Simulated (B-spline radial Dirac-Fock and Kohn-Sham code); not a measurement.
## Binding energies of Pa⁶⁶⁺

System: protactinium as Pa⁶⁶⁺ in the configuration [Ar] 3d7; nuclear rms radius 5.6995 fm (A = 231).

Input of the calculation (task.json; shells as n, l, electrons):

```json
{"items": [{
  "Z": 91,
  "q": 66,
  "cfg": [[1, 0, 2], [2, 0, 2], [2, 1, 6], [3, 0, 2], [3, 1, 6], [3, 2, 7]],
  "A": 231,
  "rrms": 5.6995,
  "do": ["binding"]
}]}
```

Run with: `python xray_run.py task.json out`

These are calculated numbers from a radial atomic solver; the model is Dirac-Fock energy differences between relaxed states, corrected for Breit and QED terms. Correlation energy is missing from these numbers. Energies are counted from the vacuum level.

All terms are in eV, carry their sign (relaxation lowers the binding energy) and add up to the binding energy; ⟨r⟩ is the mean radius of the orbital in the initial state.

```
subshell  −ε (Koopmans)  relaxation    Gaunt  retardation      QED  binding energy  ⟨r⟩ (bohr)
      1s       118091.2      -52.38  -509.09        48.54  -246.67        117331.6       0.014
      2s        25827.9      -16.85   -62.74         4.79   -41.04         25712.1       0.057
   2p1/2        25064.1      -21.25  -104.03         9.56    -3.26         24945.2       0.046
   2p3/2        21401.7      -16.80   -66.27        15.40    -5.53         21328.5       0.056
      3s         9595.0       -2.50   -14.77         1.33   -10.44          9568.7       0.145
   3p1/2         9266.5       -3.15   -23.85         2.12    -1.28          9240.3       0.136
   3p3/2         8351.5       -2.31   -15.27         3.80    -1.75          8335.9       0.152
      3d         7778.8       -3.23    -9.37         1.44     0.21          7767.9       0.135
```

For the deepest level, K (1s), the Breit terms make up -0.393 % of the binding energy, QED -0.210 % and orbital relaxation -0.045 %.

Spin-orbit splittings: 2p 3616.7 eV, 3p 904.4 eV.

Going to the tabulated ground configuration of the next ion removes an electron from M4,5 (3d), computed at 7767.9 eV. NIST lists 7690 ± 40 eV as the ionisation energy of this species (theoretical), -77.86 eV from the computed value. Where a p, d or f shell is open in either ion the computed value averages over both j values and all terms, while the table refers to the lowest levels; that difference holds spin-orbit splitting (largest in heavy or highly charged ions), term energies where several electrons share open shells, and correlation, and it can reach 10 % or more.
